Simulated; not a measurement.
Reactions of C$_{2}$H$_{5}$Br, SMILES `CCBr`.

Program: an electronic-structure code. Geometries: PBE0-D4/def2-TZVP. ΔE: electronic, gas phase. CBS: MP2 limit from def2 TZ/QZ plus the TZ coupled-cluster correction, frozen cores. This one scheme is used for every species, atoms too. DFT in def2-TZVPP. B3LYP here is the variant with VWN-RPA as its local correlation; programs differ in this. No spin–orbit coupling; open shells (•) take unrestricted orbitals. Spin–orbit coupling would lower the free atoms: a little for C; clearly for Br. Bonds to Br, Ga, Se are less sure, by a few kJ/mol each and by 10 to 20 or more in all where they break to atoms, as the def2 sets lack core-valence functions. Scalar relativity is left out up to krypton. Each species was taken in one conformer, which may not be the lowest. Close contacts that the SMILES don't draw, and that count in the energies: Br···B 2.47 Å in `CBCBr`.

| reaction | CCSD(T)/CBS(def2) (kJ/mol) |
| --- | --- |
| `CCBr` → `[CH2]Br`• + `[CH3]`• | 408 |
| `CCBr` → `CBr` + `[CH2]` (triplet) | 444 |
| `CCBr` → Br• + 2 C• + 5 H• | ? |
| `CCBr` + `BC` → `CBCBr` + CH₄ | -63 |
| `CCBr` + `C[NH][GaH][CH3]` → `CC[N](C)[GaH][CH3]` + HBr | 12 |
| `CCBr` + `OB(O)O` → `CCOB(O)O` + HBr | ? |
| `CCBr` + `N[SiH](O)O` → `CN[SiH](O)O` + `CBr` | ? |
| `CCBr` + `[F][GaH][SeH]` → `C[Se][GaH][F]` + `CBr` | 13 |
| `CCBr` + `FC(F)F` → `FC(F)(F)CBr` + CH₄ | -11 |

Q: Fill in the missing values. (Best estimate.)

A: The calculation gave: `CCBr` → Br• + 2 C• + 5 H•: +2854.7 kJ/mol; `CCBr` + `OB(O)O` → `CCOB(O)O` + HBr: +35.3 kJ/mol; `CCBr` + `N[SiH](O)O` → `CN[SiH](O)O` + `CBr`: +48.5 kJ/mol.

Largest T1 diagnostic: 0.014, for `[CH2]Br`•.

Wall-clock times of runs on species here (2 to 18 atoms): PBE0-D4/def2-TZVPP single point (19 runs), 0.25 to 13 s each on 2 to 4 threads, plus one NVIDIA H100 GPU for 2 of the runs; PBE0-D4/def2-TZVP vibrational analysis (14 runs), 1.7 s to 3 min each on 2 to 4 threads. They ran on various AMD EPYC, Arm Neoverse and Intel Xeon processors (where recorded). Some hosts and some GPUs were shared, so the times are rough. The program was a development build.
